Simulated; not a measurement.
Reactions of CH$_{4}$ClFGeOSe (`C[O][Ge]([F])([Cl])[SeH]`).

Calculated with an electronic-structure code (gas phase, PBE0-D4/def2-TZVP geometries, no zero-point term in ΔE). CCSD(T)/CBS is the MP2 limit (def2-TZVPP, def2-QZVPP) plus CCSD(T) − MP2 in def2-TZVPP, frozen cores. This one scheme is used for every species. Functionals use def2-TZVPP. For Ga, Ge, Se outer-core shells are correlated without core-valence functions, which leaves a few kJ/mol of doubt a bond. Scalar relativity is left out up to krypton. One conformer a species, not always the lowest.

```tsv
reaction	CCSD(T)/CBS(def2) (kcal/mol)
`C[O][Ge]([F])([Cl])[SeH]` + H₂S → `C[O][Ge]([F])([SH])[Cl]` + H₂Se	?
`C[O][Ge]([F])([Cl])[SeH]` + H₂O → `C[O][Ge]([OH])([F])[Cl]` + H₂Se	?
`C[O][Ge]([F])([Cl])[SeH]` + `C[O][GeH]([OH])[F]` → `C[O][Ge]([OH])([F])[Cl]` + `C[O][GeH]([F])[SeH]`	1.5
`C[O][Ge]([F])([Cl])[SeH]` + `O[SiH2]S[SiH](O)O` → `C[O][GeH]([F])[SeH]` + `O[SiH](O)S[SiH](O)Cl`	-7.0
`C[O][Ge]([F])([Cl])[SeH]` + `Fc1ccc[nH]1` → `C[O][Ge]([F])([F])[SeH]` + `Clc1ccc[nH]1`	-4.7
`C[O][Ge]([F])([Cl])[SeH]` + `[OH][GaH][SH]` → `[OH][GaH][SeH]` + `C[O][Ge]([F])([SH])[Cl]`	-0.5
`C[O][Ge]([F])([Cl])[SeH]` + H–F → `C[O][Ge]([F])([F])[SeH]` + HCl	2.8
`C[O][Ge]([F])([Cl])[SeH]` + `[CH3][Zn][F]` → `[F][Zn][CH2][SeH]` + `C[O][GeH]([F])[Cl]`	28.5
`C[O][Ge]([F])([Cl])[SeH]` + `O[SiH](F)[SiH3]` → `C[O][GeH]([Cl])[SeH]` + `O[Si](F)(F)[SiH3]`	?
`C[O][Ge]([F])([Cl])[SeH]` + H₂ → `C[O][GeH]([F])[Cl]` + H₂Se	11.1
```

Q: Fill in the missing values. (Estimate.)

A: Computed: `C[O][Ge]([F])([Cl])[SeH]` + H₂S → `C[O][Ge]([F])([SH])[Cl]` + H₂Se: +2.8 kcal/mol; `C[O][Ge]([F])([Cl])[SeH]` + H₂O → `C[O][Ge]([OH])([F])[Cl]` + H₂Se: +5.8 kcal/mol; `C[O][Ge]([F])([Cl])[SeH]` + `O[SiH](F)[SiH3]` → `C[O][GeH]([Cl])[SeH]` + `O[Si](F)(F)[SiH3]`: -24.3 kcal/mol.

Largest T1 diagnostic: 0.016, for `[CH3][Zn][F]`.

Wall times of runs on species here (2 to 10 atoms): CCSD(T)/def2-QZVPP single point (7 runs), 0.15 to 18 s each on 2 threads, plus one NVIDIA H100 GPU for one of the runs; PBE0-D4/def2-TZVP vibrational analysis (15 runs), 0.15 s to 5 min each on 2 to 4 threads, plus one NVIDIA H100 GPU for one of the runs. They ran on various AMD EPYC, Arm Neoverse and Intel Xeon processors (where recorded). Some hosts and some GPUs were shared, so the times are rough. The program was a development build.
